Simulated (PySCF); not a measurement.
H$_{4}$Sn, charge -1, doublet, at the geometry of the source list (a state made from the parent by changing its charge; the spin is typed, not shown lowest) (core potentials on Sn) (in this run its highest filled SCF level lies above zero, so its values depend strongly on the basis, on diffuse functions most of all); PySCF with BHANDHLYP/def2-TZVP.

This input is right and runs as meant.

The PySCF input:
```python
from pyscf import gto, scf, dft

mol = gto.M(
    atom='''
Sn   -0.00010000    0.00460000    0.00260000
H    -1.08130000    1.12440000   -0.48170000
H     0.21080000   -1.08980000   -1.19170000
H    -0.56260000   -0.76790000    1.33380000
H     1.43330000    0.72860000    0.33700000
''',
    basis='def2-tzvp',
    ecp={'Sn': 'def2-tzvp'},
    charge=-1,
    spin=1,
    verbose=4,
)

mf = dft.UKS(mol)
mf.xc = 'bhandhlyp'
mf.kernel()
```

It converges to -216.50027 Eh.

Edit:
```diff
 mf = dft.UKS(mol)
-mf.xc = 'bhandhlyp'
+mf.xc = '0.5*HF + 0.5*B88 + LYP'
 mf.kernel()
```

Task: Predict the outcome of the edited job.

Result: The text has no comma between exchange and correlation. The program stops before any SCF cycle: `KeyError: "LibXCFunctional: name 'LYP' not found."`.

Edit:
```diff
 mf = dft.UKS(mol)
-mf.xc = 'bhandhlyp'
+mf.xc = '50*HF + 0.5*B88, LYP'
 mf.kernel()
```

Task: What happens when this is run?

Result: Exact exchange was typed in per cent. The run ends without an error, but with the wrong result: -1478.95493 Eh against -216.50027 Eh for the correct input (-1262.45 Eh). Signs: functional in use 50*HF + 0.5*B88, LYP in place of bhandhlyp; <S^2> 0.78 in place of 0.75.
